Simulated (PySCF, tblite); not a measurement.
Isomers of C2H6FNO4S2, one GFN2-xTB conformer each. Single-point energies are computed at PBE0/pcSseg-1 (PySCF, gas phase, no added dispersion term), electronic only.

| SMILES | GFN2-xTB relative energy (kJ/mol) |
| --- | --- |
| CN(S(C)(=O)=O)S(=O)(=O)F | 0.0 |
| CCS(=O)(=O)NS(=O)(=O)F | 16.6 |

Conformers: `[CH3:1][N:2]([S:3]([CH3:4])(=[O:5])=[O:6])[S:7](=[O:8])(=[O:9])[F:10]` with C1–N2–S3–C4 -140°, C1–N2–S7–O8 45°; `[CH3:1][CH2:2][S:3](=[O:4])(=[O:5])[NH:6][S:7](=[O:8])(=[O:9])[F:10]` with C1–C2–S3–O4 63°, C2–S3–N6–S7 84°, S3–N6–S7–O8 -177°.

Problem. What does PBE0/pcSseg-1 give for the same structures?

Solution. 
```
                  SMILES  PBE0/pcSseg-1 E (Eh)  PBE0/pcSseg-1 (kJ/mol)  GFN2-xTB (kJ/mol)  point group
  CCS(=O)(=O)NS(=O)(=O)F           -1330.63053                     0.0               16.6           C1
CN(S(C)(=O)=O)S(=O)(=O)F           -1330.62586                    12.3                0.0           C1
```

GFN2-xTB puts CN(S(C)(=O)=O)S(=O)(=O)F lowest instead. As drawn, the lower has an N–H bond, which the higher lacks.

Problem. Which frontier levels, dipoles and rotational constants go with these structures?

Solution. 
| SMILES | HOMO (eV, PBE0/pcSseg-1) | LUMO (eV) | dipole (D) | A, B, C (MHz) |
| --- | --- | --- | --- | --- |
| CCS(=O)(=O)NS(=O)(=O)F | -9.48 | 0.24 | 3.48 | 2091, 742.8, 686.7 |
| CN(S(C)(=O)=O)S(=O)(=O)F | -9.28 | 0.16 | 3.38 | 1806, 915.2, 825.0 |

Problem. What happens when harmonic zero-point energies from GFN2-xTB frequencies are added?

Solution. 
| SMILES | ZPE (kJ/mol) | electronic (kJ/mol) | with ZPE (kJ/mol) |
| --- | --- | --- | --- |
| CCS(=O)(=O)NS(=O)(=O)F | 266.5 | 0.0 | 0.0 |
| CN(S(C)(=O)=O)S(=O)(=O)F | 264.1 | 12.3 | 9.8 |

The zero-point energies span 2.4 kJ/mol. The order is unchanged.

Of two of the runs behind this (PBE0/pcSseg-1 NMR shielding; inputs of 16 atoms), the shorter needed 1.8 min of wall time and the longer 2.5 min, on one thread (processor not recorded).
